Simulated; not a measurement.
The numbers below are computed, except where a source is named.
Pt4+, 74 electrons, occupied as [Xe] 4f14 5d6. Level of theory: Dirac Kohn-Sham, PBEsol, spin-unpolarised, spherical densities, finite nucleus; open shells are shared between the two j in proportion to 2j + 1; Fermi nuclear charge, rms radius 5.427 fm (a radial shooting solver on a logarithmic mesh with Libxc functionals).

Radial electron density D(r) = 4 pi r^2 rho(r):

| r (bohr) | D(r) (e/bohr) |
|---|---|
| 0.0008493 | 7.818 |
| 0.0009808 | 9.716 |
| 0.001133 | 12.03 |
| 0.001298 | 14.67 |
| 0.001499 | 18.03 |
| 0.001731 | 22.04 |
| 0.001983 | 26.51 |
| 0.00229 | 32.02 |
| 0.002645 | 38.40 |
| 0.003055 | 45.64 |
| 0.0035 | 53.26 |
| 0.004042 | 62.02 |
| 0.004668 | 71.30 |
| 0.005348 | 80.25 |
| 0.006176 | 89.49 |
| 0.007132 | 97.94 |
| 0.008171 | 104.6 |
| 0.009437 | 109.7 |
| 0.0109 | 112.3 |
| 0.01249 | 112.3 |
| 0.01442 | 109.8 |
| 0.01665 | 105.9 |
| 0.01908 | 102.0 |
| 0.02204 | 99.62 |
| 0.02545 | 100.8 |
| 0.02916 | 106.3 |
| 0.03367 | 116.4 |
| 0.03889 | 128.8 |
| 0.04455 | 139.0 |
| 0.05145 | 144.4 |
| 0.05942 | 141.7 |
| 0.06862 | 131.9 |
| 0.07862 | 120.7 |
| 0.0908 | 113.6 |
| 0.1049 | 115.7 |
| 0.1201 | 124.7 |
| 0.1387 | 133.5 |
| 0.1602 | 131.7 |
| 0.1836 | 116.8 |
| 0.212 | 93.96 |
| 0.2448 | 76.59 |
| 0.2805 | 73.11 |
| 0.324 | 80.09 |
| 0.3741 | 86.37 |
| 0.4286 | 82.64 |
| 0.495 | 67.99 |
| 0.5717 | 49.43 |
| 0.655 | 35.19 |
| 0.7564 | 26.23 |
| 0.8736 | 21.73 |
| 1.001 | 18.71 |
| 1.156 | 15.07 |
| 1.335 | 10.96 |
| 1.542 | 7.121 |
| 1.766 | 4.266 |
| 2.04 | 2.207 |
| 2.356 | 0.9982 |
| 2.699 | 0.4079 |
| 3.117 | 0.1313 |
| 3.6 | 0.03337 |
| 4.124 | 0.007025 |
| 4.763 | 0.0009727 |

D(r) has 4 maxima, at r = 0.0116, 0.0527, 0.147, 0.383 bohr, and minima at 0.0228, 0.0945, 0.272 bohr, inside which lie 2.03, 11.07, 30.03 electrons.

The run behind this took 0.17 s on one thread (processor not recorded).
